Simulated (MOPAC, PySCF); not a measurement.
[Zn(OCH3)(Br)], neutral singlet in the gas phase. 

Cartesian coordinates (Å):
```xyz
7

Zn     0.0297     0.2353    -0.0097
O     -1.4894    -0.6260     0.3476
C     -2.6885    -0.4406    -0.3723
H     -3.0853     0.6041    -0.3248
H     -3.4700    -1.1002     0.0710
H     -2.6114    -0.7164    -1.4536
Br     2.0326     1.1984    -0.2635
```
Charge 0, spin multiplicity 1.

All levels are single points at this geometry (BP86-D3(BJ)/def2-SVP); Pople sets use spherical d functions. Orbital energies aren't observables, and empty levels follow the basis.

TPSSh-D3(BJ)/def2-TZVP in PySCF gives dipole (D) = 1.42.

Q: Estimate the dipole (D) from each of these levels: BP86/6-31G* (LANL2DZ on Zn) in PySCF; M06-2X/6-31G* (LANL2DZ on Zn) in PySCF; HF/6-31G* (LANL2DZ on Zn) in PySCF; AM1 in MOPAC; PM6 in MOPAC.

A: 
```tsv
level	dipole (D)
BP86/6-31G* (LANL2DZ on Zn) in PySCF	1.78
M06-2X/6-31G* (LANL2DZ on Zn) in PySCF	1.78
HF/6-31G* (LANL2DZ on Zn) in PySCF	1.88
AM1 in MOPAC	2.20
PM6 in MOPAC	1.87
```
